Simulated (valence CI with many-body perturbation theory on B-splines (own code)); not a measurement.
# Rn72+ in brief

Calculated by configuration interaction combined with many-body perturbation theory (CI+MBPT): four valence electrons over a frozen Dirac-Fock core [Ne], a basis of 11 s, 11 p, 9 d, 7 f, 5 g, 2 h, 1 i functions for each j, with the one-electron correlation potential Σ1 (screened to all orders), the two-electron term Σ2, the three-electron term Σ3, Breit, model QED; selected single and double excitations, second order for the rest (own B-spline code, finite nucleus).

The last digits are not significant, and no measured levels were compared; by estimate large intervals hold to a few tenths of a per cent, small ones and those within an open d or f shell to about a per cent.

Levels are named by their leading jj configuration (3d3/2^4 stands for four electrons in 3d with j = 3/2), which in mixed levels can hold well under half, so a name can repeat and another be missing.

Rates and lifetimes use the calculated energies. Strong lines usually hold to 10 to 20 %, long lifetimes can be off by a factor of two.

(1) What is the ground level?

(2) Name the longest-lived excited levels whose lifetime is computed, and their main decay.

(3) How well does LS coupling describe the low levels?

(4) What are the static dipole polarisabilities of the lowest levels?

(5) Where does the other parity begin?

Results:

(1) (3s^2 3p1/2^2) J=0, composition 68 % 3s2 3p2 3P + 32 % 3s2 3p2 1S.

(2) (3s^2 3p1/2 3p3/2) J=2 at 54.57 Ry lives 12.0 ns, mostly by E2 to (3s^2 3p1/2^2) J=0; (3s^2 3p1/2 3p3/2) J=1 at 53.78 Ry lives 420 ps, mostly by M1 to (3s^2 3p1/2^2) J=0.

(3) Among the lowest 20 levels the leading LS term, summed over configurations, holds 58 % on average. For single configurations the figures are 55 % in LS and 93 % in jj coupling. Terms mix most in the J = 2 level at 104.34 Ry, where the leading one holds 26 %.

(4) (3s^2 3p1/2^2) J=0 0.000933 bohr³, of which the core gives 2.20e-05.

(5) At (3s 3p1/2^2 3p3/2) J=2, 69.76 Ry.

The run behind this took 3.4 min of wall time on one thread of Arm Neoverse V1. The host was shared with other jobs, which can slow a run.
